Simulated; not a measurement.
```yaml
crystal:
  periodic: [false, false, false]
  atoms:
    - {symbol: W, position_ang: [1.007864, -0.001107, 1.014070]}
    - {symbol: O, position_ang: [0.795063, -0.404831, 2.688417]}
    - {symbol: O, position_ang: [2.683943, 0.401201, 0.812623]}
    - {symbol: N, position_ang: [-1.313741, 0.384842, 0.665075]}
    - {symbol: C, position_ang: [-2.613980, -0.186158, 0.472839]}
    - {symbol: C, position_ang: [-1.044581, 1.659852, 0.593480]}
    - {symbol: N, position_ang: [0.265813, 1.939987, 0.762836]}
    - {symbol: C, position_ang: [0.834108, 3.266811, 0.738989]}
    - {symbol: H, position_ang: [-2.617814, -0.873812, -0.402951]}
    - {symbol: H, position_ang: [-3.397559, 0.587361, 0.301595]}
    - {symbol: H, position_ang: [-2.915366, -0.791348, 1.355238]}
    - {symbol: H, position_ang: [-1.795734, 2.462473, 0.398495]}
    - {symbol: H, position_ang: [1.086006, 3.625257, 1.761310]}
    - {symbol: H, position_ang: [0.126091, 3.993065, 0.283942]}
    - {symbol: H, position_ang: [1.770548, 3.275552, 0.145824]}
    - {symbol: N, position_ang: [0.759866, -1.941247, 0.268348]}
    - {symbol: C, position_ang: [0.732840, -3.268787, 0.834807]}
    - {symbol: C, position_ang: [0.598357, -1.659447, -1.042669]}
    - {symbol: N, position_ang: [0.672672, -0.384173, -1.309883]}
    - {symbol: C, position_ang: [0.486990, 0.188745, -2.610224]}
    - {symbol: H, position_ang: [1.753773, -3.627770, 1.091544]}
    - {symbol: H, position_ang: [0.281336, -3.994051, 0.123511]}
    - {symbol: H, position_ang: [0.134821, -3.278571, 1.768140]}
    - {symbol: H, position_ang: [0.406904, -2.460993, -1.795872]}
    - {symbol: H, position_ang: [-0.389242, 0.875822, -2.617680]}
    - {symbol: H, position_ang: [0.320433, -0.583649, -3.395906]}
    - {symbol: H, position_ang: [1.370579, 0.794974, -2.905928]}
basis:
  gaussian: {orbitals: def2-TZVP, fitting: {mean_field: def2-universal-jkfit}, final_grid: {core_spheres: 5, valence_spheres: 4, degree: 11}, nuclear_model: gaussian}
total_charge: -1
magnetization: {spin_polarized: false, initial_magnetization: 1}
hamiltonian: {xc: {name: PBEsol}, pseudopotentials: {relativity: scalar}}
scf: {omitted_lower_state_checks: [starts]}
```

```sh
$ dft run in.yaml --threads 2 --pin off --events-out ev --progress --plain --max-ram 32768MiB --backend cuda --devices 0, --max-vram 18GiB
```

It prints (some lines left out):

```
Functional definition: PBEsol
1391 factors; integrals over basis functions are off by at most 8.8e-1 eV
mean field evaluation 1: about -18225.7518 eV, gradient 1.4e2 eV
mean field evaluation 2: about -18225.7205 eV, gradient 1.4e2 eV
mean field evaluation 4: about -18239.8167 eV, gradient 1.0e2 eV
mean field evaluation 8: about -18264.3190 eV, gradient 1.0e1 eV
mean field evaluation 16: about -18264.5528 eV, gradient 8.4e-3 eV
mean field -18264.55284651 eV, -671.2099369505 hartree, gradient 1.2e-5 eV, S^2 0.750000; 0 other end points of the search recorded, 0 dependent functions left out
reference -18264.55289722 eV, -671.2099388141 hartree; 55, 54 occupied and 441, 442 virtual orbitals, 1391 factors
Total energy: -18264.55289722 eV, -671.2099388141 hartree
Relativity: scalar
Checks for a lower state left out: starts
```

It took 12 s on 2 threads of AMD EPYC 7R13 on a shared host and a share (18 GiB) of an NVIDIA H100 80GB HBM3, peak host memory 1 GiB.

In the def2 sets W takes a core potential; there is no spin–orbit coupling. The highest occupied level of an anion often lies above zero with these methods, and sets without diffuse functions describe the outer electron poorly.

With spin_polarized false and unpaired electrons the run is restricted open-shell.
